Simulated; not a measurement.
Start from `CS[SiH](N)[SiH3]` and change one atom or group to get `C=N[SiH](N)[SiH3]`.

PBE0-D4/def2-TZVP geometries, multiplicity 1. Each molecule was computed in one conformer, which needn't be the lowest.

| property | `CS[SiH](N)[SiH3]` |
| --- | --- |
| LUMO energy (PBE0/def2-TZVPP) / eV | 0.06 |
| size of the dipole moment (PBE/def2-TZVPP) / D | 2.14 |
| HOMO–LUMO gap (ωB97M-V/def2-TZVPP) / eV | 10.54 |
| HOMO–LUMO gap (PBE0/def2-TZVPP) / eV | 6.79 |
| HOMO energy (ωB97M-V/def2-TZVPP) / eV | -8.86 |
| LUMO energy (ωB97M-V/def2-TZVPP) / eV | 1.68 |

Q: Give the same properties after the change, and the shifts. (Estimate.)

A: The calculation gave: 
```
                                      property  `C=N[SiH](N)[SiH3]`  shift
            LUMO energy (PBE0/def2-TZVPP) / eV                -0.95  -1.01
size of the dipole moment (PBE/def2-TZVPP) / D                 1.48  -0.66
       HOMO–LUMO gap (ωB97M-V/def2-TZVPP) / eV                10.52  -0.02
          HOMO–LUMO gap (PBE0/def2-TZVPP) / eV                 6.05  -0.74
         HOMO energy (ωB97M-V/def2-TZVPP) / eV                -9.35  -0.49
         LUMO energy (ωB97M-V/def2-TZVPP) / eV                 1.17  -0.51
```

With PBE0 the HOMO falls by 0.27 eV and the LUMO falls by 1.01 eV, so the gap narrows by about 0.74 eV. PBE moves the HOMO by -0.03 eV and ωB97M-V by -0.49 eV. Dipoles are sizes alone; their direction can turn.

Positive LUMOs are unbound, so they and the gaps depend on the basis.

Wall times of runs on species here (13 to 14 atoms): PBE0-D4/def2-TZVPP single point (2 runs), 2.6 to 4.2 s each on 2 to 4 threads, plus one NVIDIA H100 GPU for one of the runs; PBE0-D4/def2-TZVP relaxation (2 runs), 25 to 46 s each on 2 to 4 threads, plus one NVIDIA H100 GPU for one of the runs. They ran on AMD EPYC 7R13 or Arm Neoverse V1. The hosts and some GPUs were shared, and the program was a development build.
